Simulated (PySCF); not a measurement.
Computed properties of CdTe, SMILES [Cd]=[Te]

CdTe, SMILES [Cd]=[Te]. Geometry optimised at PBE0-D3(BJ)/def2-TZVP. The def2 effective core potentials stand for the cores of Cd, Te; spin–orbit coupling is left out. The molecule was run as a closed-shell singlet; the low-lying triplet was not relaxed, so which of the two is the ground state is left open. All values are computed for the isolated molecule unless a solvent is named; none is compared with measurement here.

**Structure.** The optimised structure has C∞v symmetry. All 1 harmonic modes at PBE0-D3(BJ)/def2-TZVP (PySCF) are real, so it is a minimum.

**Vibrations.** The strongest infrared lines (harmonic, unscaled, degenerate partners summed) lie at 206 cm⁻¹ (1 km/mol, Cd 53 %, Te 47 %). The softest mode is at 206 cm⁻¹ and the zero-point energy is 0.3 kcal/mol.

**Electronic structure.** PBE0/def2-TZVPD (PySCF) places the frontier levels at -5.79 and -4.01 eV, a gap of 1.78 eV, and gives a dipole moment of 5.22 D and a mean polarisability of 95.6 bohr³. PBE/def2-TZVPD (PySCF) at the same geometry gives -4.94 and -4.70 eV, so its gap is 1.54 eV narrower. An orbital gap is neither the optical nor the fundamental gap.

**Excitations.** TDDFT-ωB97X/def2-TZVPD (PySCF) has S1 at 0.60 eV (2079 nm, f = 0.003, weak); the most intense of the 10 singlets computed lies at 5.51 eV (f = 1.14). Strengths of degenerate partners are summed. T1 (TDA) is at 0.23 eV. TDDFT-PBE/def2-TZVPD (PySCF) puts S1 at 0.40 eV.
